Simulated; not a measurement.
All-electron atom: No57+ in [Kr] 4d9. Calculated with a radial shooting solver on a logarithmic mesh with Libxc functionals: non-relativistic Kohn-Sham, PBE, spin-polarised, spherical densities, point nucleus; open shells are filled with parallel spins first (spin-orbit coupling, left out, can overturn this in heavy ions); relativity is left out, which matters for an element this heavy.

Radial electron density D(r) = 4 pi r^2 rho(r):

```
   r/bohr * D(r) (the largest magnitude, 194, reaches the edge; | marks zero)
 0.001624 |    *
 0.002064 |       *
 0.002624 |          *
 0.003336 |              *
  0.00424 |                    *
  0.00539 |                          *
 0.006853 |                               *
 0.008642 |                                   *
  0.01099 |                                     *
  0.01397 |                                    *
  0.01775 |                                  *
  0.02257 |                                    *
  0.02869 |                                          *
  0.03648 |                                                  *
  0.04637 |                                                      *
  0.05848 |                                                  *
  0.07434 |                                              *
   0.0945 |                                                 *
   0.1201 |                                                *
   0.1527 |                                  *
   0.1942 |                      *
   0.2468 |                        *
   0.3138 |                     *
   0.3957 |        *
    0.503 | *
   0.6395 *
   0.8129 *
```

D(r) has 4 maxima, at r = 0.0112, 0.0456, 0.107, 0.265 bohr, and minima at 0.0186, 0.0755, 0.205 bohr, inside which lie 1.89, 11.62, 29.26 electrons.

The calculation behind this took 0.13 s of wall time on one thread (processor not recorded).
